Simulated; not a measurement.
`C[O][Al]([OH])[O][SiH3]` and `C[O][Al]([OH])[OH]` differ in one atom or group.

PBE0-D4/def2-TZVP geometries, multiplicity 1. Each molecule was computed in one conformer, which needn't be the lowest.

```json
{"property": "LUMO energy (B3LYP/def2-TZVPP) / eV", "`C[O][Al]([OH])[O][SiH3]`": "-0.87"}
{"property": "HOMO–LUMO gap (PBE0/def2-TZVPP) / eV", "`C[O][Al]([OH])[O][SiH3]`": "7.64"}
{"property": "LUMO energy (PBE0/def2-TZVPP) / eV", "`C[O][Al]([OH])[O][SiH3]`": "-0.58"}
{"property": "size of the dipole moment (B3LYP/def2-TZVPP) / D", "`C[O][Al]([OH])[O][SiH3]`": "1.47"}
{"property": "size of the dipole moment (PBE/def2-TZVPP) / D", "`C[O][Al]([OH])[O][SiH3]`": "1.45"}
{"property": "size of the dipole moment (ωB97M-V/def2-TZVPP) / D", "`C[O][Al]([OH])[O][SiH3]`": "1.48"}
```

(1) What does the change do to each property? (An estimate is asked.)

Answers

(1) Computed: 
```json
{"property": "LUMO energy (B3LYP/def2-TZVPP) / eV", "`C[O][Al]([OH])[OH]`": "-0.69", "shift": "0.18"}
{"property": "HOMO–LUMO gap (PBE0/def2-TZVPP) / eV", "`C[O][Al]([OH])[OH]`": "7.72", "shift": "0.08"}
{"property": "LUMO energy (PBE0/def2-TZVPP) / eV", "`C[O][Al]([OH])[OH]`": "-0.35", "shift": "0.23"}
{"property": "size of the dipole moment (B3LYP/def2-TZVPP) / D", "`C[O][Al]([OH])[OH]`": "0.32", "shift": "-1.15"}
{"property": "size of the dipole moment (PBE/def2-TZVPP) / D", "`C[O][Al]([OH])[OH]`": "0.31", "shift": "-1.14"}
{"property": "size of the dipole moment (ωB97M-V/def2-TZVPP) / D", "`C[O][Al]([OH])[OH]`": "0.32", "shift": "-1.16"}
```

With PBE0 the HOMO rises by 0.14 eV and the LUMO rises by 0.23 eV, so the gap widens by about 0.09 eV. PBE moves the HOMO by 0.16 eV and ωB97M-V by 0.14 eV. Dipoles are sizes alone; their direction can turn.

B3LYP here is the variant with VWN-RPA as its local correlation; programs differ in this.

Positive LUMOs are unbound, so they and the gaps depend on the basis.

Wall times of runs on species here (10 to 13 atoms): PBE0-D4/def2-TZVPP single point (2 runs), 2.6 to 2.9 s each on 2 to 4 threads, plus one NVIDIA H100 GPU for one of the runs; PBE0-D4/def2-TZVP vibrational analysis (2 runs), 93 s to 1.9 min each on 2 to 4 threads, plus one NVIDIA H100 GPU for one of the runs. They ran on AMD EPYC 7R13 or Arm Neoverse V1. The hosts and some GPUs were shared, and the program was a development build.
